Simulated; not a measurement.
Values are calculated unless marked as measured or tabulated.
Task: Neutral dubnium: order these configurations by energy. Level of theory: Dirac Kohn-Sham, relativistic LDA (MacDonald-Vosko exchange, VWN5 correlation), spin-unpolarised, spherical densities, finite nucleus; Fermi nuclear charge, rms radius of each element as measured or else 0.836 A^(1/3) + 0.57 fm (a radial shooting solver on a logarithmic mesh with Libxc functionals). Sub-shells are occupied by j as written (lower j first in brackets). [Rn] 5f14 6d(3/2: 2, 5/2: 0) 7s2 7p(1/2: 1, 3/2: 0); [Rn] 5f14 6d(3/2: 3, 5/2: 0) 7s1 7p(1/2: 1, 3/2: 0); [Rn] 5f14 6d(3/2: 3, 5/2: 0) 7s2; [Rn] 5f14 6d(3/2: 4, 5/2: 0) 7s1.

Result: From the lowest, in eV above it: [Rn] 5f14 6d(3/2: 3, 5/2: 0) 7s2 0.000; [Rn] 5f14 6d(3/2: 2, 5/2: 0) 7s2 7p(1/2: 1, 3/2: 0) 1.805; [Rn] 5f14 6d(3/2: 4, 5/2: 0) 7s1 2.925; [Rn] 5f14 6d(3/2: 3, 5/2: 0) 7s1 7p(1/2: 1, 3/2: 0) 4.217.

Cost: 4 timed runs behind this needed 0.3 to 5.6 s of wall time each, on one thread (processor not recorded).
